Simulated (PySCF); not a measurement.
Finite-field polarisability of S⁺ (sulfur, charge +1)

[Ne] 3s2 3p3, high-spin 4S determinant. Computed with PySCF 2.14 in aug-cc-pV(D+d)Z, with the non-relativistic Hamiltonian (point nucleus). Frozen: [Ne]. Energy changes in a uniform field (μhartree):

```tsv
axis	F (au)	HF	MP2	CCSD	CCSD(T)
x	0.0043	-102.259	-98.223	-97.346	-97.551
x	0.0086	-409.082	-392.947	-389.435	-390.257
```

Task: Derive α along x at CCSD(T) from the two fields.

Result: With ΔE = −αF²/2 − γF⁴/24, α = −(16 ΔE(F) − ΔE(2F))/(6F²) = 10.55 bohr³.

Task: And the mean polarisability at each level?

Result: HF 11.06, MP2 10.62, CCSD 10.53, CCSD(T) 10.55 bohr³.
